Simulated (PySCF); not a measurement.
Computed with B3LYP-D3(BJ)/def2-TZVP // PBE0-D3(BJ)/def2-SVP in PySCF. Isolated molecules, 0 K electronic values unless said otherwise. One relaxed conformer stands for a flexible species; it need not be the lowest. B3LYP has the VWN-RPA correlation part, as in Gaussian. 

Reference species (SMILES): `CO[Si](I)(I)OC` (C–O–Si–I torsion 180°, I–Si–O–C torsion -62°) (neutral, multiplicity 1).

| Property | Result |
|---|---|
| LUMO | -1.32 eV |

Changed species: `I[Si](I)(I)I` (4 of 4 OCH3 replaced by I; the reference has 2 of 4 OCH3 replaced by I).

Problem. Give the shifts of the LUMO.

Solution. the LUMO falls by 1.58 eV, to -2.90 eV.
